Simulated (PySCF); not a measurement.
Identify the compound

Molecular formula: C4H3F3O2. Simulated spectra:

$^{1}$H NMR (400 MHz, computed): δ 3.78 (s, 3H).

$^{13}$C{$^{1}$H} NMR (computed): δ 170.0 (C), 167.2 (C), 130.3 (C), 55.2 (CH3).

- coordinates at the PBE0-D3(BJ)/def2-TZVP level
- B97-2/pcSseg-2 with gauge-including orbitals
- code: PySCF 2.14.0 with density-fitted response routines
- one computed conformer, no solvent, equivalent nuclei averaged, non-relativistic

Referencing at the same level of theory: TMS for $^{1}$H (σref 31.64), $^{13}$C (σref 185.38).

**Question.** Propose a structure and justify it.

**Answer.** 
- Rings plus π bonds: 2 (no ring in the answer).
- 4 carbon signals for 4 carbons: no two carbons are equivalent.
- Carbon types of the structure: 3 × C, 1 × CH3, which accounts for all hydrogens.
- δC 170.0: β carbon of a C=C–C=O unit; conjugation with the carbonyl draws π density from the β position.
- δC 167.2: ester carbonyl carbon; lone-pair donation from the attached heteroatom keeps it upfield of a ketone carbonyl.
- δC 130.3: α carbon of a C=C–C=O unit; an sp2 carbon of a C=C bond.
- δC 55.2: methyl carbon bonded to O; deshielded by the electronegative neighbour.
- δH 3.78: hydrogen on a methyl carbon bonded to O; its carbon carries O, an electronegative neighbour.

These data were computed for F2C=CFCOOCH3 (F cis to ester).

The shifts were computed for this structure.

Splittings by $^{19}$F in the carbon and heteronuclear signals aren't shown, as no couplings were computed. Shifts are as computed. Against solution values, carbons near 30 ppm lie about +3 ppm off and those near 130 ppm about +7 ppm. Of 1211 compounds with measured shifts, 218 miss one by over three times the rms of a fit or turn the order of signals round; such compounds aren't used in these exercises.

The B97-2/pcSseg-2 NMR shielding run behind this (12 atoms in its input) needed 68 s (wall time) on one thread of Arm Neoverse V2, with a peak memory of 1.6 GiB. The host was shared with other jobs, which can slow a run.
